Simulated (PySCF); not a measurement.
Isomers of C8H18S, one GFN2-xTB conformer each. Single-point energies are computed at PBE0/pcSseg-1 (PySCF, gas phase, no added dispersion term), electronic only.

Task: Rank them by PBE0/pcSseg-1 energy, lowest first (kcal/mol).
A. `[CH3:1][S:2][CH2:3][CH2:4][CH2:5][C:6]([CH3:7])([CH3:8])[CH3:9]` with C1–S2–C3–C4 -72°, S2–C3–C4–C5 -177°, C3–C4–C5–C6 -179°
B. `[CH3:1][CH:2]([CH3:3])[S:4][C@H:5]([CH3:6])[CH:7]([CH3:8])[CH3:9]` with C1–C2–S4–C5 154°, C2–S4–C5–C6 -89°, S4–C5–C7–C8 57°
C. `[CH3:1][C@H:2]([SH:3])[C@H:4]([CH3:5])[C:6]([CH3:7])([CH3:8])[CH3:9]` with C1–C2–S3–H -64°, C1–C2–C4–C5 35°
D. `[CH3:1][CH2:2][C@:3]([CH3:4])([SH:5])[CH2:6][CH:7]([CH3:8])[CH3:9]` with C1–C2–C3–C4 180°, C2–C3–S5–H 57°, C2–C3–C6–C7 -161°, C3–C6–C7–C8 172°
E. `[CH3:1][CH2:2][C@:3]([CH3:4])([CH2:5][SH:6])[CH:7]([CH3:8])[CH3:9]` with C1–C2–C3–C4 58°, C2–C3–C5–S6 -172°, C3–C5–S6–H -69°, C2–C3–C7–C8 63°
F. `[CH3:1][CH2:2][C@H:3]([CH3:4])[S:5][C:6]([CH3:7])([CH3:8])[CH3:9]` with C1–C2–C3–C4 -173°, C2–C3–S5–C6 -133°

Result: F (0.0), B (0.9), A (2.0), D (2.3), C (4.8), E (4.9).

As drawn, the highest has an S–H bond and a quaternary carbon, which the lowest lacks. Neighbours under 2.5 kcal/mol apart (CC[C@H](C)SC(C)(C)C and CC(C)S[C@H](C)C(C)C; CC(C)S[C@H](C)C(C)C and CSCCCC(C)(C)C; CSCCCC(C)(C)C and CC[C@](C)(S)CC(C)C; CC[C@](C)(S)CC(C)C and C[C@H](S)[C@H](C)C(C)(C)C; others) can change places with a better method, another conformer or zero-point energy. GFN2-xTB itself gives, in the same order: 0.8, 1.6, 2.7, 0.0, 1.1, 2.4. GFN2-xTB puts CC[C@](C)(S)CC(C)C lowest instead; measured from each level's own lowest isomer, the values differ by up to 3.7 kcal/mol (C[C@H](S)[C@H](C)C(C)(C)C: 1.1 against 4.8).

Task: Which frontier levels, dipoles and rotational constants go with these structures?

Result: 
| SMILES | HOMO (eV, PBE0/pcSseg-1) | LUMO (eV) | dipole (D) | A, B, C (MHz) |
| --- | --- | --- | --- | --- |
| CC[C@H](C)SC(C)(C)C | -6.14 | 1.02 | 1.64 | 1909, 919.9, 781.4 |
| CC(C)S[C@H](C)C(C)C | -6.15 | 1.06 | 1.60 | 2116, 812.5, 726.7 |
| CSCCCC(C)(C)C | -6.20 | 1.19 | 1.81 | 2893, 502.6, 485.6 |
| CC[C@](C)(S)CC(C)C | -6.61 | 0.68 | 1.70 | 1747, 911.2, 795.3 |
| C[C@H](S)[C@H](C)C(C)(C)C | -6.61 | 0.67 | 1.94 | 1977, 837.6, 807.0 |
| CC[C@](C)(CS)C(C)C | -6.64 | 0.75 | 1.75 | 1386, 1109, 831.4 |

Cost: 6 timed runs behind this (PBE0/pcSseg-1 NMR shielding; inputs of 27 atoms) took 59 s to 1.8 min of wall time each (median 86 s), on one thread of Arm Neoverse N1 or Intel Xeon (where recorded). Some hosts were shared, so the times are rough.
